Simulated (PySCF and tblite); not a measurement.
# Conformers and averaged properties: 2-fluorophenol, C₆H₅FO, numbered as in [OH:1][c:2]1[cH:3][cH:4][cH:5][cH:6][c:7]1[F:8]

Conformers came from 90 starts (ETKDG and KDG, MMFF94s, GFN2-xTB); geometries are PBE0-D3(BJ)/def2-SVP. Weights use PBE0-D3(BJ)/def2-TZVP (IEF-PCM, chloroform) energies plus GFN2-xTB zero-point and thermal terms (modes under about 100 cm⁻¹ blended into free rotors). Symmetry numbers and mirror images are counted. Conformers within 3 kcal/mol (GFN2-xTB free energy) were kept, 8 at most. GIAO shieldings: PBE0/pcSseg-1 (IEF-PCM, chloroform). Couplings: B3LYP/pcSseg-1 with pcJ-1 on H, F (gas phase; spin-dipole term only for pairs with B, N, F, Si or P). TDDFT excitations: PBE0/def2-SVPD (IEF-PCM, chloroform). Couplings are for ¹⁹F, ¹H. Shifts are against TMS (¹H), TMS (¹³C), CFCl3 (¹⁹F) at the same level. Codes: tblite and PySCF.

Torsions listed: H1–O1–C2–C3.

```tsv
conformer	shape	symmetry	E(GFN2) kcal/mol	E(DFT) kcal/mol	G(298.15 K) kcal/mol	weight %	dipole D
1	180°	Cs	0.00	0.00	0.00	85.0	0.81
2	0°	Cs	2.45	1.11	1.03	15.0	3.10
```

Weights (%) against temperature:

| T (K) | 1 | 2 | S(mix) cal/mol/K |
| --- | --- | --- | --- |
| 180 | 94.9 | 5.1 | 0.40 |
| 230 | 90.7 | 9.3 | 0.61 |
| 298.15 | 85.0 | 15.0 | 0.84 |
| 330 | 82.6 | 17.4 | 0.92 |
| 400 | 78.0 | 22.0 | 1.05 |

Averaged shifts at 298.15 K. ¹H: 7.36 (H6, 1H), 7.32 (H4, 1H), 7.21 (H3, 1H), 7.06 (H5, 1H) ppm. ¹³C: 157.6 (C7), 151.3 (C2), 131.5 (C4), 125.3 (C5), 121.5 (C6), 121.5 (C3) ppm. ¹⁹F: -154.2 (F8) ppm.

Averaged couplings (Hz): ⁴J(H1,F8) -6.1, ⁴J(H3,F8) 8.7, ⁵J(H4,F8) -1.6, ⁴J(H5,F8) 4.3, ³J(H6,F8) 11.1, ³J(H3,H4) 9.0, ⁴J(H3,H5) 1.1, ³J(H4,H5) 8.4, ⁴J(H4,H6) 1.0, ³J(H5,H6) 9.1. Computed couplings to fluorine can be off by tens of per cent at such levels.

Coordinates of conformer 1 (Å):

```xyz
13

O     2.422   -0.535    0.178
C     1.100   -0.295    0.126
C     0.182   -1.249    0.566
C    -1.185   -0.984    0.508
C    -1.656    0.231    0.013
C    -0.748    1.194   -0.433
C     0.605    0.916   -0.370
F     1.516    1.812   -0.788
H     2.881    0.241   -0.168
H     0.566   -2.196    0.953
H    -1.891   -1.740    0.857
H    -2.727    0.435   -0.030
H    -1.072    2.158   -0.829
```

Coordinates of conformer 2 (Å):

```xyz
13

O     2.426    0.541   -0.039
C     1.116    0.230   -0.029
C     0.594   -0.943    0.520
C    -0.779   -1.195    0.494
C    -1.649   -0.275   -0.083
C    -1.139    0.902   -0.636
C     0.224    1.145   -0.608
F     0.716    2.262   -1.137
H     2.921   -0.169    0.383
H     1.279   -1.666    0.974
H    -1.162   -2.120    0.929
H    -2.723   -0.466   -0.106
H    -1.788    1.648   -1.099
```

H on N, O and S are left out: they exchange, and hydrogen bonds move them by several ppm. Unscaled ¹⁹F shifts at such levels can be off by tens of ppm; differences between conformers or isomers are more reliable. Shifts are unscaled: against experiment ¹³C can be off by 15 ppm or more and ¹H by 0.8 ppm.

Search and properties took 3.4 min on 1 thread of Arm Neoverse V1, shared host (rough), launched as `OMP_NUM_THREADS=1 python ens_run.py task.json out`.
